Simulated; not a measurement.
The numbers below are computed, except where a source is named.
Question: Spin polarisation of the 5f13 shell in the mendelevium ion Md+. Start: [Rn] 5f(up 6.5, down 6.5) 7s(up 0.5, down 0.5); electrons of 5f are moved from spin down to spin up, other shells keep equal spins. Level of theory: scalar-relativistic Kohn-Sham, PBEsol, spin-polarised, spherical densities, point nucleus (a radial shooting solver on a logarithmic mesh with Libxc functionals). Estimate the energy gained and the exchange splitting at a moment of 1 Bohr magnetons.

Answer: At moment 1 the spin-polarisation energy is -0.141 eV and the 5f exchange splitting 0.563 eV, that is 0.563 eV per Bohr magneton; E = -I m^2/4 would give I = 0.563 eV.

Cost: two timed runs behind this took 0.44 s of wall time each, on one thread (processor not recorded).
